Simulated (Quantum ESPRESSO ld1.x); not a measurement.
Neutral radium, 88 electrons, occupied as [Rn] 5f1 7p1 (not the ground configuration). All-electron calculation, Dirac Kohn-Sham, LDA (Slater exchange, Perdew-Zunger correlation), spin-unpolarised, spherical densities, point nucleus; open shells fill j = l - 1/2 first. Program: ld1.x of Quantum ESPRESSO 7.5.

Spin-orbit splittings of the eigenvalues, e(l+1/2) - e(l-1/2), with zeta = 2 splitting/(2l+1) and mean radii in bohr:

\begin{tabular}{lrrrrr}
shell & occ. & splitting (eV) & zeta (eV) & <r> j=l-1/2 & <r> j=l+1/2 \\ \hline
2p & 6 & 3073 & 2049 & 0.04922 & 0.05891 \\
3p & 6 & 699.5 & 466.4 & 0.1481 & 0.1656 \\
3d & 10 & 145.1 & 58.04 & 0.1432 & 0.1484 \\
4p & 6 & 178.3 & 118.9 & 0.3431 & 0.3789 \\
4d & 10 & 33.12 & 13.25 & 0.3781 & 0.3891 \\
4f & 14 & 8.235 & 2.353 & 0.3851 & 0.3907 \\
5p & 6 & 39.40 & 26.27 & 0.7675 & 0.8496 \\
5d & 10 & 5.576 & 2.231 & 0.9797 & 1.011 \\
5f & 1 & 0.03200 & 0.009142 & 11.17 & 13.59 \\
6p & 6 & 5.719 & 3.813 & 1.910 & 2.166 \\
7p & 1 & 0.5489 & 0.3659 & 5.606 & 6.310 \\
\end{tabular}

Run time: the run behind this took 0.9 s of wall time on one thread (processor not recorded).
